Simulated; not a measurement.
Reactions of C₂H₇FOSSi, SMILES `CO[SiH](F)SC`.

Calculated with an electronic-structure code (gas phase, PBE0-D4/def2-TZVP geometries, no zero-point term in ΔE). CCSD(T)/CBS adds triple-zeta CCSD(T) − MP2 to the extrapolated MP2 energy (def2 sets, frozen cores). This one scheme is used for every species. Functionals use def2-TZVPP. For Ge, Se outer-core shells are correlated without core-valence functions, which leaves a few kJ/mol of doubt a bond. Scalar relativity is left out up to krypton. Each species was taken in one conformer, which may not be the lowest.

```csv
reaction,MP2/CBS(def2) (kcal/mol),ωB97M-V (kcal/mol),r2SCAN-D4 (kcal/mol),HF/CBS(def2) (kcal/mol)
`CO[SiH](F)SC` + `[CH3][Ge]([NH2])([OH])[F]` → `C[O][Ge]([CH3])([NH2])[F]` + `CO[SiH](F)S`,12.9,10.5,10.7,8.3
`CO[SiH](F)SC` + H₂S → `CS[SiH](F)S` + CH₃OH,11.2,12.2,11.4,16.2
`CO[SiH](F)SC` + `C#CC` → `C#C[SiH](F)OC` + `CSC`,11.5,12.0,12.9,10.5
`CO[SiH](F)SC` + `C=C(C)C(N)=O` → `CS[SiH](N)F` + methyl methacrylate,6.9,6.3,6.5,7.8
`CO[SiH](F)SC` + `C[SeH]` → `CO[SiH](F)[Se]C` + CH₃SH,0.4,1.4,1.3,1.3
```

Q: Give the CCSD(T)/CBS values in the same order. (Best estimate.)

A: The calculation gave: 11.3, 12.0, 11.1, 6.4, 0.6 kcal/mol.

Largest T1 diagnostic: 0.014, for `C=C(C)C(=O)OC`.

Wall-clock times of runs on species here: PBE0-D4/def2-TZVP vibrational analysis (10 runs), 2.9 s to 3.6 min each. They ran on 2 to 4 threads of various Arm Neoverse and Intel Xeon processors (where recorded). Some shared hosts; development build.
